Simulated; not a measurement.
Consider the substitution at a C–N bond: `CNBF` + `C[NH][Ga]([Cl])[Cl]` → `C[N](C)[Ga]([Cl])[Cl]` + `NBF`.

Computed with an electronic-structure code on PBE0-D4/def2-TZVP structures; ΔE is electronic, products minus reactants. CBS: MP2 limit from def2 TZ/QZ plus the TZ coupled-cluster correction, frozen cores. This one scheme is used for every species. Functionals use def2-TZVPP. For Ga outer-core shells are correlated without core-valence functions, which leaves a few kJ/mol of doubt a bond. Scalar relativity is left out up to krypton. Each species was taken in one conformer, which may not be the lowest.

```
             level  ΔE (kJ/mol)
           PBE0-D4         -7.8
SCS-MP2/def2-TZVPP         -9.8
```

(1) What does CCSD(T)/CBS give? (An estimate is asked.)

Largest T1 diagnostic among the species: 0.012.

Results:

(1) The calculation gave: -9.3 kJ/mol. The listed levels differ from it by 1.5, -0.5 kJ/mol.

In def2-TZVPP, CCSD(T) changes the Hartree–Fock value by −11.8 kJ/mol (the triples alone add −2.1 kJ/mol) and MP2 changes it by −14.9 kJ/mol. Leaving LDA and LC-ωPBE aside and taking each functional with its dispersion term where it has one, the values, not all of them listed here, spread over 4.5 kJ/mol, from revPBE-D4 to B2PLYP. LDA lies −6.2 kJ/mol from PBE without D4. The D4 term adds −6.4 kJ/mol with B3LYP and −3.6 kJ/mol with PBE0; it sums over pairs of atoms, weighted by their polarisabilities, and B3LYP, whose exchange is more repulsive, gets the larger term.

B3LYP here is the variant with VWN-RPA as its local correlation; programs differ in this.

CCSD(T)/CBS has its own doubt, a few kJ/mol and more with outer-core shells, so smaller differences from it don't rank the levels.

Wall times of runs on species here (6 to 12 atoms): revPBE-D4/def2-TZVPP single point (4 runs), 0.35 to 2 s each; PBE0-D4/def2-TZVP vibrational analysis (4 runs), 11 s to 2.5 min each. They ran on 2 to 4 threads of various AMD EPYC and Arm Neoverse processors (where recorded). Some hosts were shared, and the program was a development build.
